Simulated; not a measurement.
Reactions of H₆OSi₂Zn, SMILES `O[SiH2][SiH2][ZnH]`.

Gas-phase electronic energies from the program, PBE0-D4/def2-TZVP geometries. CCSD(T)/CBS adds triple-zeta CCSD(T) − MP2 to the extrapolated MP2 energy (def2 sets, frozen cores). This one scheme is used for every species, atoms too. Open shells (•) are unrestricted, without spin–orbit coupling. Spin–orbit coupling would lower the free atoms: a little for O, Si. Elements past krypton have def2 core potentials. Bonds to In, Zn are less sure, by a few kJ/mol each and by 10 to 20 or more in all where they break to atoms, as the def2 sets lack core-valence functions. Scalar relativity is left out up to krypton. One conformer a species, not always the lowest.

(1) Order these by ΔE at CCSD(T)/CBS, lowest first. (An estimate is asked.)
A. `O[SiH2][SiH2][ZnH]` + `[OH][InH2]` → `[OH][InH][ZnH]` + `O[SiH2][SiH3]`
B. `O[SiH2][SiH2][ZnH]` → 6 H• + O• + 2 Si• + Zn (atom)
C. `O[SiH2][SiH2][ZnH]` + `C#CBN=C` → `C#C[BH][ZnH]` + `C=N[SiH2][SiH2]O`
D. `O[SiH2][SiH2][ZnH]` → `O[SiH2][Zn][SiH3]`
E. `O[SiH2][SiH2][ZnH]` + `C=N` → `C=N[SiH2][SiH2]O` + `[ZnH2]`
F. `O[SiH2][SiH2][ZnH]` + H–F → `O[SiH2][SiH2]F` + `[ZnH2]`
G. `O[SiH2][SiH2][ZnH]` + `CCF` → `C[CH](F)[ZnH]` + `O[SiH2][SiH3]`
H. `O[SiH2][SiH2][ZnH]` + `CF` → `FC[SiH2][ZnH]` + `O[SiH3]`

Largest T1 diagnostic: 0.017, for Zn (atom).

## Answers

(1) F (-0.85 eV), A (-0.46 eV), D (-0.07 eV), E (+0.01 eV), H (+0.26 eV), G (+0.78 eV), C (+1.23 eV), B (+29.14 eV).

Wall-clock times of runs on species here (2 to 12 atoms): PBE0-D4/def2-TZVP relaxation (17 runs), 0.76 to 84 s each; PBE0-D4/def2-TZVP vibrational analysis (14 runs), 1.2 s to 3.9 min each. They ran on 2 to 4 threads of various AMD EPYC, Arm Neoverse and Intel Xeon processors (where recorded). Some hosts were shared, so the times are rough. The program was a development build.
